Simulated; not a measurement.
Reactions of C$_{2}$H$_{9}$BSi$_{2}$, SMILES `[SiH3][SiH]1CBC1`.

Computed with an electronic-structure code on PBE0-D4/def2-TZVP structures; ΔE is electronic, products minus reactants. CCSD(T)/CBS is the MP2 limit (def2-TZVPP, def2-QZVPP) plus CCSD(T) − MP2 in def2-TZVPP, frozen cores. This one scheme is used for every species. Elements past krypton have def2 core potentials. For Ge, In, Se outer-core shells are correlated without core-valence functions, which leaves a few kJ/mol of doubt a bond. Scalar relativity is left out up to krypton. One conformer a species, not always the lowest.

Question: Order these by ΔE at CCSD(T)/CBS, lowest first. (Estimate.)
A. `[SiH3][SiH]1CBC1` + `[CH3][AlH][SiH3]` → `[CH3][Al]([SiH3])[SiH3]` + `B1C[SiH2]C1`
B. `[SiH3][SiH]1CBC1` + `C[Si](C)(O)Cl` → `Cl[SiH]1CBC1` + `C[Si](C)(O)[SiH3]`
C. `[SiH3][SiH]1CBC1` + `[OH][Al]([Cl])[Cl]` → `[SiH3][O][Al]([Cl])[Cl]` + `B1C[SiH2]C1`
D. `[SiH3][SiH]1CBC1` + `ClB[SeH]` → `[SiH3]B(Cl)[SeH]` + `B1C[SiH2]C1`
E. `[SiH3][SiH]1CBC1` + `C=CC(=C)Cl` → `C=CC(=C)[SiH3]` + `Cl[SiH]1CBC1`
F. `[SiH3][SiH]1CBC1` + `OCCO` → `OCCO[SiH3]` + `B1C[SiH2]C1`
G. `[SiH3][SiH]1CBC1` + `[NH2][InH][OH]` → `[OH][InH][NH][SiH3]` + `B1C[SiH2]C1`
H. `[SiH3][SiH]1CBC1` + `Cl[SiH]1[CH2][GeH2]1` → `[SiH3][SiH]1[CH2][GeH2]1` + `Cl[SiH]1CBC1`

Answer: E (-35.1 kcal/mol), C (-24.6 kcal/mol), F (-20.2 kcal/mol), G (-13.6 kcal/mol), H (-4.7 kcal/mol), A (-1.3 kcal/mol), D (+3.3 kcal/mol), B (+7.8 kcal/mol).

Largest T1 diagnostic: 0.016, for `[NH2][InH][OH]`.

Wall-clock times of runs on species here (5 to 15 atoms): PBE0-D4/def2-TZVPP single point (19 runs), 1.7 to 6 s each on 2 to 4 threads, plus one NVIDIA H100 GPU for 2 of the runs; CCSD(T)/def2-TZVPP single point (19 runs), 2.1 s to 17 min each on 2 to 4 threads, plus one NVIDIA H100 GPU for 5 of the runs. They ran on various AMD EPYC, Arm Neoverse and Intel Xeon processors (where recorded). Some hosts and some GPUs were shared with other jobs. The program was a development build.
